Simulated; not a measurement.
Reaction (ligand exchange at the Al–Se bond): `[CH3][Al]([CH3])[SeH]` + `OBCl` → `[CH3][Al]([CH3])[O]BCl` + H₂Se

Calculated with an electronic-structure code (gas phase, PBE0-D4/def2-TZVP geometries, no zero-point term in ΔE). CBS: MP2 limit from def2 TZ/QZ plus the TZ coupled-cluster correction, frozen cores. This one scheme is used for every species. DFT in def2-TZVPP. For Se outer-core shells are correlated without core-valence functions, which leaves a few kJ/mol of doubt a bond. Scalar relativity is left out up to krypton. One conformer a species, not always the lowest. Close contacts that the SMILES don't draw, and that count in the energies: Cl···Al 2.55 Å in `[CH3][Al]([CH3])[O]BCl`.

```tsv
level	ΔE (kcal/mol)	difference from CCSD(T)/CBS
PBE-D4	-6.1	1.3
PBE0-D4	-5.8	1.6
ωB97X-V	-7.8	-0.4
B2PLYP	-6.9	0.5
PBE	-5.1	2.3
r2SCAN	-7.5	-0.1
HF/def2-TZVPP	-4.6	2.8
SCS-MP2/def2-TZVPP	-7.7	-0.3
CCSD/def2-TZVPP	-7.3	0.1
HF/def2-QZVPP	-5.2	2.2
CCSD(T)/CBS	-7.4	0
```

Largest T1 diagnostic among the species: 0.012.

The D4 term adds −1.5 kcal/mol with B3LYP and −0.9 kcal/mol with PBE0; it sums over pairs of atoms, weighted by their polarisabilities, and B3LYP, whose exchange is more repulsive, gets the larger term. In def2-TZVPP, CCSD(T) changes the Hartree–Fock value by −3.1 kcal/mol (the triples alone add −0.5 kcal/mol) and MP2 changes it by −2.7 kcal/mol.

B3LYP here is the variant with VWN-RPA as its local correlation; programs differ in this.

CCSD(T)/CBS has its own doubt, a few kJ/mol and more with outer-core shells, so smaller differences from it don't rank the levels.

Wall times of runs on species here (3 to 13 atoms): PBE0-D4/def2-TZVPP single point (4 runs), 0.56 to 3.5 s each on 2 to 4 threads, plus one NVIDIA H100 GPU for one of the runs; CCSD(T)/def2-QZVPP single point (2 runs), 7.5 s to 4.8 min each on 2 threads. The processor was AMD EPYC 7R13 (where recorded). Some hosts and some GPUs were shared, and the program was a development build.
